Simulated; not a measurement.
Atom: technetium atom, Tc (charge 0, sextet).

Quantity: ionisation energy (to the septet state of charge +1; each state is the SCF solution reached for its spin), in eV. Cores are frozen in MP2, double hybrids, RPA and coupled cluster. Open shells: UHF or UKS. Spin-orbit coupling is left out. Frozen are the shells of the preceding noble gas and the d and f shells that filled before the atom's block. Elements after Kr use the def2 effective core potentials (scalar-relativistic). CBS(X,Y): correlation extrapolated as X^-3; Hartree-Fock from the larger set.

CCSD(T)/CBS(def2-TZVPPD,def2-QZVPPD) gives 7.00 eV.

Another calculation gave 6.77 eV. Which level was it?
A) B2PLYP/def2-TZVPD
B) SVWN5/def2-TZVPD
C) wB97M-V/def2-TZVPD
D) PBE0/def2-TZVPD

D, PBE0/def2-TZVPD. The others give 7.17 (wB97M-V), 7.00 (B2PLYP), 7.40 (SVWN5) eV.
